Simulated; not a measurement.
Values are calculated unless marked as measured or tabulated.
The rubidium ion Rb4+, 33 electrons, occupied as [Ar] 3d10 4s2 4p3. Level of theory: scalar-relativistic Kohn-Sham, SCAN, spin-unpolarised, spherical densities, finite nucleus; meta-GGA in the generalised Kohn-Sham scheme; Fermi nuclear charge, rms radius 4.2036 fm (a radial shooting solver on a logarithmic mesh with Libxc functionals).

Local quantities along the radius. ELF = 1/(1 + alpha^2) is the electron localisation function; alpha = (tau - tau_W)/tau_unif compares the Pauli kinetic energy density with that of the uniform gas. tau is taken from the large components.

```
   r/bohr * ELF (the largest magnitude, 1, reaches the edge; | marks zero)
 0.003389 |                                                      *
 0.004378 |                                                      *
 0.005701 |                                                      *
 0.007364 |                                                      *
 0.009589 |                                                      *
  0.01239 |                                                      *
  0.01613 |                                                      *
  0.02083 |                                                     *
  0.02691 |                                                   *
  0.03505 |                                            *
  0.04527 |                           *
  0.05895 |                *
  0.07614 |                    *
  0.09915 |                                   *
   0.1281 |                                          *
   0.1668 |                                     *
   0.2154 |                   *
   0.2805 |               *
   0.3624 |                                 *
   0.4718 |                                          *
   0.6095 |                                     *
   0.7936 |                  *
    1.025 |           *
    1.335 |                                 *
    1.724 |                                          *
    2.245 |                              *
      2.9 |      *
    3.777 *
    4.879 *
```

On this mesh the ELF has minima near r = 0.059, 0.25, 0.90 bohr, which separate the shells, and maxima near 0.13 (0.78), 0.47 (0.78), 1.7 (0.78).

Self-consistent cycle (total energy in hartree, residual of the potential): 1: -2966.244854, 1e+01; 2: -2973.923420, 6e+00; 3: -2977.208948, 9e-01; 4: -2977.253527, 5e-01; 5: -2977.274373, 9e-02; 6: -2977.274581, 4e-02; 7: -2977.274829, 9e-03; 8: -2977.274839, 3e-03; 9: -2977.274833, 1e-03; 10: -2977.274829, 4e-04; 11: -2977.274831, 1e-04; 12: -2977.274832, 8e-05; 13: -2977.274832, 4e-05; 14: -2977.274832, 1e-05; 15: -2977.274832, 4e-06.

The calculation behind this took 0.14 s on one thread of Arm Neoverse N1. The host was shared, so the time is rough.
